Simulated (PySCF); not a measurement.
Electric field gradients of SMILES C[Se]c1ccc(N(C)C)cc1, C$_{9}$H$_{13}$NSe

Bonds (- single, = double, # triple, : aromatic): C1-Se2, Se2-C3, C3:C4, C4:C5, C5:C6, C6-N7, N7-C8, N7-C9, C6:C10, C10:C11, C11:C3. C1 carries H12, H13, H14; C4 carries H15; C5 carries H16; C8 carries H17, H18, H19; C9 carries H20, H21, H22; C10 carries H23; C11 carries H24.

Method: field gradients with picture change at PBE0/pcSseg-1 (x2c-TZVPall-2c with s functions decontracted on Se), spin–orbit X2C-1e with SNSO screening, gas phase, Gaussian nuclear model, structure from GFN2-xTB; PySCF integrals, density fitting. The geometry comes from tight binding; its bonds to heavy atoms can be off by up to a tenth of an ångström.

Quadrupole moments (barn): 14N 0.02044.

Q: Give Vzz, the asymmetry η and eQq/h.

A: 
```json
{"nucleus": "14N", "atoms": "N7", "Vzz (au)": "-1.321", "η": "0.04", "eQq/h (MHz)": "-6.34"}
```

Q: What do the heavy atoms' gradients become without picture change?

A: 
```json
{"atoms": "Se2", "with picture change": "-6.461", "without": "-6.668"}
```

Vzz in au. Without picture change the untransformed operator acts on decoupled orbitals, whose amplitude near the nucleus is too large.

Time and hardware: the PySCF run behind this (24 atoms in its input) took 10 min of wall time on one thread of Arm Neoverse V1, with a peak memory of 2.3 GiB. The host was shared with other jobs, which can slow a run.
